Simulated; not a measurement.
# Counterpoise correction, worked out

The pair of Ag⁺ (SMILES [Ag+], atom 1) and C4H4O (SMILES c1ccoc1, atoms 2–10), both closed shells, in one local arrangement (a lower one may exist), relaxed at PBE0-D4/def2-TZVP:

```
10
angstrom
Ag 0.1103 -2.0907 -1.2124
C -0.8603 -0.3440 -0.0023
C -0.3952 0.8889 -0.5658
C 0.8304 1.0991 -0.0334
O 1.1775 0.0915 0.8000
C 0.1673 -0.7874 0.8296
H -1.8721 -0.7302 -0.0161
H -0.9250 1.5351 -1.2470
H 1.5613 1.8833 -0.1517
H 0.2058 -1.5456 1.5990
```

Program: an electronic-structure code. Basis: def2-TZVPPD. Cores are frozen in the correlated methods. Filled d shells of the heavier atoms are correlated. Core potentials replace the inner electrons of the atoms past krypton.

CCSD(T) total energies in eV:

| system | geometry | basis functions | energy |
| --- | --- | --- | --- |
| pair | pair | all | -10236.72489 |
| Ag⁺ | as in the pair | all (partner as ghosts) | -3986.26270 |
| C4H4O | as in the pair | all (partner as ghosts) | -6248.86028 |
| Ag⁺ | as in the pair | its own | -3986.13302 |
| C4H4O | as in the pair | its own | -6248.83769 |
| Ag⁺ | free (PBE0-D4 minimum) | its own | -3986.13302 |
| C4H4O | free (PBE0-D4 minimum) | its own | -6248.93983 |

Q: Work out the interaction energy with and without the counterpoise correction, the superposition error, and the binding energy from the relaxed fragments.

A: Without correction: -10236.72489 − (-3986.13302) − (-6248.83769) = -1.75418 eV.
With correction (each fragment in the whole basis): -10236.72489 − (-3986.26270) − (-6248.86028) = -1.60191 eV = -36.94 kcal/mol.
The superposition error is the difference, 0.15227 eV, 9 % of the uncorrected value: each fragment borrows its partner's functions.
Deformation from the free shapes: 0.00000 eV for Ag⁺ and 0.10214 eV for C4H4O.
Binding energy from relaxed fragments: -1.60191 + 0.00000 + 0.10214 = -1.49977 eV = -34.59 kcal/mol (electronic, without zero-point energy; negative means bound). For comparison, the corrected interaction energy by CCSD(T) at an estimated basis limit (MP2 extrapolated from triple and quadruple zeta, plus CCSD(T) − MP2 in triple zeta) is -1.761 eV; triple zeta with the correction binds less.

T1 diagnostic: at most 0.014. The restricted Hartree–Fock reference is unstable towards an unrestricted one at one or more of these structures.

For scale, one of the runs: CCSD(T)/def2-TZVPPD, 312 basis functions, launched by `dft run in.yaml --threads 2 --pin off --events-out ev --progress --plain --max-ram 22528MiB --backend cuda --devices 0, --max-vram 18GiB`. Hardware: 2 CPU threads of an AMD EPYC 7R13 and a share of one NVIDIA H100, shared host. Wall time 6 s; peak host memory 1.5 GiB.
